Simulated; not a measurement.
Species: Pa. Configuration: [Rn] 6d2 7s2 7p1 (not the ground configuration).

Calculated with a radial shooting solver on a logarithmic mesh with Libxc functionals: scalar-relativistic Kohn-Sham, LDA (Slater exchange, Perdew-Wang correlation), spin-polarised, spherical densities, finite nucleus; open shells are filled with parallel spins first (spin-orbit coupling, left out, can overturn this in heavy ions); Fermi nuclear charge, rms radius 5.6995 fm.

Energy parts (hartree):
total: -27176.7469
kinetic: 31769.6468
electron-nucleus: -68604.8854
Hartree: 10106.9025
exchange-correlation: -448.4108

Orbitals (lengths in bohr, moments of r in powers of bohr; <r^-3> diverges for s and p1/2):
| orbital | occ. | eigenvalue (hartree) | <1/r> | <r^4> | <r^-3> | <r^2> |
|---|---|---|---|---|---|---|
| 1s up | 1 | -4145.915 | 120.1 | 2.082e-07 | - | 0.0002705 |
| 1s down | 1 | -4145.915 | 120.1 | 2.082e-07 | - | 0.0002705 |
| 2s up | 1 | -772.4473 | 28.31 | 0.00002866 | - | 0.004046 |
| 2s down | 1 | -772.4459 | 28.31 | 0.00002866 | - | 0.004046 |
| 2p up | 3 | -644.9288 | 23.81 | 0.00002576 | 45310 | 0.003593 |
| 2p down | 3 | -644.9275 | 23.81 | 0.00002576 | 45310 | 0.003593 |
| 3s up | 1 | -194.6257 | 10.45 | 0.001012 | - | 0.02591 |
| 3s down | 1 | -194.6248 | 10.45 | 0.001012 | - | 0.02591 |
| 3p up | 3 | -159.1070 | 9.178 | 0.001196 | 10940 | 0.02765 |
| 3p down | 3 | -159.1062 | 9.178 | 0.001196 | 10940 | 0.02765 |
| 3d up | 5 | -127.6022 | 8.528 | 0.0009216 | 1229 | 0.02300 |
| 3d down | 5 | -127.6011 | 8.528 | 0.0009216 | 1229 | 0.02300 |
| 4s up | 1 | -49.52166 | 4.558 | 0.02062 | - | 0.1200 |
| 4s down | 1 | -49.52027 | 4.558 | 0.02062 | - | 0.1200 |
| 4p up | 3 | -37.90318 | 4.021 | 0.02849 | 2860 | 0.1397 |
| 4p down | 3 | -37.90176 | 4.021 | 0.02849 | 2860 | 0.1397 |
| 4d up | 5 | -25.99093 | 3.633 | 0.03599 | 292.0 | 0.1528 |
| 4d down | 5 | -25.98932 | 3.633 | 0.03599 | 292.0 | 0.1528 |
| 4f up | 7 | -13.29291 | 3.288 | 0.04249 | 64.80 | 0.1538 |
| 4f down | 7 | -13.29122 | 3.288 | 0.04248 | 64.80 | 0.1538 |
| 5s up | 1 | -11.26336 | 2.050 | 0.3768 | - | 0.5184 |
| 5s down | 1 | -11.25925 | 2.050 | 0.3767 | - | 0.5184 |
| 5p up | 3 | -7.67503 | 1.773 | 0.6181 | 672.7 | 0.6581 |
| 5p down | 3 | -7.67092 | 1.773 | 0.6178 | 672.7 | 0.6580 |
| 5d up | 5 | -3.84166 | 1.469 | 1.270 | 55.85 | 0.9186 |
| 5d down | 5 | -3.83692 | 1.470 | 1.265 | 55.89 | 0.9173 |
| 6s up | 1 | -1.98877 | 0.8961 | 8.314 | - | 2.420 |
| 6s down | 1 | -1.97094 | 0.9001 | 8.173 | - | 2.401 |
| 6p up | 3 | -1.07818 | 0.7270 | 18.69 | 120.4 | 3.569 |
| 6p down | 3 | -1.05079 | 0.7321 | 18.28 | 122.6 | 3.529 |
| 7s up | 1 | -0.24239 | 0.3461 | 333.7 | - | 14.96 |
| 6d up | 2 | -0.22978 | 0.4733 | 123.1 | 5.577 | 8.509 |
| 7s down | 1 | -0.20918 | 0.3389 | 371.3 | - | 15.63 |
| 6d down | 0 | -0.19272 | 0.4723 | 132.7 | 5.601 | 8.698 |
| 7p up | 1 | -0.08953 | 0.2456 | 1340 | 12.02 | 29.25 |
| 7p down | 0 | -0.06729 | 0.2315 | 1785 | 10.14 | 33.12 |

The highest occupied level is 7p up at -2.436 eV. The configuration is held as typed, so some empty levels lie below it. The electron density at the nucleus is 6.27e+06 e/bohr^3 (large components only).

The run behind this took 0.4 s of wall time on one thread (processor not recorded).
